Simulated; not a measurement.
A structure relaxed at r2SCAN-D4/def2-SVP, charge 0, singlet:

```xyz
8

Ag    1.530   -2.062   -1.069
C     0.438   -0.589   -0.306
C    -0.981    1.324    0.686
Cl    2.779   -3.753   -1.943
N    -0.209    0.277    0.144
H    -0.786    1.412    1.765
H    -2.050    1.118    0.529
H    -0.721    2.272    0.193
```

Give its formula, name or SMILES.

Ag(CNMe)Cl (C2H3AgClN).

Summarise the bond lengths by kind (pairs closer than 1.2 times the sum of covalent radii, bridged metal pairs left out).

2 × C–N 1.17 to 1.41 Å; 1 × Ag–C 1.99 Å; 1 × Ag–Cl 2.28 Å; 3 × C–H 1.10 Å. The metal has 2 neighbours: C 1.99 Å, Cl 2.28 Å.

In the def2 sets Ag takes a core potential; there is no spin–orbit coupling. Another isomer (singlet) lies 0.52 eV lower at PBE0-D4/def2-TZVP; other spin states weren't run for this one.

Cost: the r2SCAN-D4/def2-SVP relaxation behind this (8 atoms in its input) needed 12 s of wall time on 2 threads of Intel Xeon 6975P-C. The host was shared, so the time is rough. The program was a development build.
